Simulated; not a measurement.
Species: Tl III. Configuration: [Xe] 4f14 5d10 6d1 (not the ground configuration).

All-electron calculation, scalar-relativistic Kohn-Sham, r2SCAN, spin-polarised, spherical densities, finite nucleus; open shells are filled with parallel spins first (spin-orbit coupling, left out, can overturn this in heavy ions); meta-GGA in the generalised Kohn-Sham scheme; Fermi nuclear charge, rms radius 5.4759 fm. Program: a radial shooting solver on a logarithmic mesh with Libxc functionals.

Energy parts (hartree):
| part | energy |
|---|---|
| total | -20241.4292 |
| kinetic | 22785.5961 |
| electron-nucleus | -50404.7603 |
| Hartree | 7756.0108 |
| exchange-correlation | -378.2758 |

Orbitals (lengths in bohr, moments of r in powers of bohr):
\begin{tabular}{lrrr}
orbital & occ. & eigenvalue (hartree) & <1/r> \\ \hline
1s up & 1 & -3149.769 & 99.39 \\
1s down & 1 & -3149.769 & 99.39 \\
2s up & 1 & -562.5927 & 23.35 \\
2s down & 1 & -562.5924 & 23.35 \\
2p up & 3 & -484.0110 & 20.59 \\
2p down & 3 & -484.0107 & 20.59 \\
3s up & 1 & -135.3431 & 8.666 \\
3s down & 1 & -135.3431 & 8.666 \\
3p up & 3 & -112.6271 & 7.858 \\
3p down & 3 & -112.6270 & 7.858 \\
3d up & 5 & -89.01398 & 7.372 \\
3d down & 5 & -89.01379 & 7.372 \\
4s up & 1 & -31.10243 & 3.717 \\
4s down & 1 & -31.10218 & 3.717 \\
4p up & 3 & -23.62423 & 3.350 \\
4p down & 3 & -23.62402 & 3.350 \\
4d up & 5 & -14.80461 & 3.008 \\
4d down & 5 & -14.80435 & 3.008 \\
5s up & 1 & -5.73504 & 1.541 \\
5s down & 1 & -5.73373 & 1.541 \\
4f up & 7 & -5.06430 & 2.604 \\
4f down & 7 & -5.06395 & 2.604 \\
5p up & 3 & -3.69950 & 1.318 \\
5p down & 3 & -3.69832 & 1.317 \\
5d up & 5 & -1.39776 & 0.9749 \\
5d down & 5 & -1.39618 & 0.9761 \\
6d up & 1 & -0.34961 & 0.2762 \\
\end{tabular}

The highest occupied level is 6d up at -9.513 eV. The density falls to 0.001 e/bohr^3 at r = 4.62 bohr. The spin density at the nucleus is -0.0244 e/bohr^3 (1s -0.0064, 2s -0.0917, 3s 0.0257, 4s 0.1625, 5s -0.1145). The electron density at the nucleus is 2.718e+06 e/bohr^3 (large components only). Spin moment in Bohr magnetons: 1. Summed over all electrons, <r^2> = 59.54 bohr^2, which gives a Langevin (diamagnetic) susceptibility term of -47.2 x 10^-6 cm^3/mol.

Timing: the calculation behind this took 0.23 s of wall time on one thread of Arm Neoverse V2. The host was shared with other jobs.
